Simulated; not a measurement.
All-electron atom: Cm11+ in [Hg] 5f3 6p2.

Method: scalar-relativistic Kohn-Sham, exchange-only LDA, spin-polarised, spherical densities, point nucleus; open shells are filled with parallel spins first (spin-orbit coupling, left out, can overturn this in heavy ions); computed with a radial shooting solver on a logarithmic mesh with Libxc functionals.

Energy parts (hartree):
part                   energy
total             -31169.5901
kinetic            37451.2045
electron-nucleus  -79097.0230
Hartree            10954.7852
exchange            -478.5568

Orbitals (lengths in bohr, moments of r in powers of bohr; r(max) is where P^2 peaks):
orbital,occ.,eigenvalue (hartree),<r^2>,r(max)
1s up,1,-4743.091,0.0002311,0.007493
1s down,1,-4743.085,0.0002311,0.007493
2s up,1,-906.9321,0.003434,0.04514
2s down,1,-906.9278,0.003434,0.04514
2p up,3,-742.1758,0.003150,0.03910
2p down,3,-742.1705,0.003150,0.03910
3s up,1,-237.0385,0.02202,0.1282
3s down,1,-237.0161,0.02202,0.1282
3p up,3,-191.8165,0.02406,0.1321
3p down,3,-191.7930,0.02406,0.1321
3d up,5,-155.3238,0.02010,0.1082
3d down,5,-155.3043,0.02010,0.1082
4s up,1,-66.71718,0.1007,0.2847
4s down,1,-66.69775,0.1007,0.2847
4p up,3,-51.97530,0.1190,0.3066
4p down,3,-51.95628,0.1190,0.3066
4d up,5,-38.10805,0.1291,0.3092
4d down,5,-38.08717,0.1290,0.3092
4f up,7,-23.73586,0.1246,0.2657
4f down,7,-23.70926,0.1245,0.2658
5s up,1,-20.11464,0.4155,0.5835
5s down,1,-20.03568,0.4141,0.5829
5p up,3,-15.40354,0.5277,0.6500
5p down,3,-15.30662,0.5249,0.6492
5d up,5,-10.67857,0.6961,0.7252
5d down,5,-10.56039,0.6897,0.7233
5f up,3,-6.18370,1.120,0.8630
5f down,0,-6.03202,1.103,0.8564
6s up,1,-7.74774,1.638,1.171
6s down,1,-7.56326,1.634,1.167
6p up,2,-6.29332,2.140,1.340
6p down,0,-6.10625,2.152,1.338

The highest occupied level is 5f up at -168.27 eV. Spin moment in Bohr magnetons: 5. Summed over all electrons, <r^2> = 26.19 bohr^2, which gives a Langevin (diamagnetic) susceptibility term of -20.7 x 10^-6 cm^3/mol. The density falls to 0.001 e/bohr^3 at r = 2.59 bohr. For comparison, the ionisation energy in NIST's Atomic Spectra Database is 190 eV (theoretical). In exact Kohn-Sham theory the highest level is minus the ionisation energy, but local and semilocal functionals leave it too shallow, through self-interaction and a potential that decays too fast; potentials with the right tail come closer.

The run behind this took 0.45 s (wall time) on one thread (processor not recorded).
